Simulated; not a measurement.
Q: Fr59+, 28 electrons, occupied as [Ar] 3d10. Method: scalar-relativistic Kohn-Sham, exchange-only B88, spin-polarised, spherical densities, point nucleus; computed with a radial shooting solver on a logarithmic mesh with Libxc functionals. Some entries of the table are withheld. Estimate them.

orbital,occ.,eigenvalue (hartree),r(max) (bohr),<r> (bohr)
1s,2,-3859.660,(1),(2)
2s,2,(3),0.05242,0.06203
2p,6,-705.6507,0.04417,0.05700
3s,2,-290.2619,(4),0.1572
3p,6,-260.2078,0.1475,(5)
3d,10,-233.4041,0.1196,(6)

A: 
(1) 1s r(max) (bohr): 0.008940
(2) 1s <r> (bohr): 0.01478
(3) 2s eigenvalue (hartree): -811.1100
(4) 3s r(max) (bohr): 0.1466
(5) 3p <r> (bohr): 0.1591
(6) 3d <r> (bohr): 0.1434

Time and hardware: the run behind this took 0.11 s of wall time on one thread (processor not recorded).
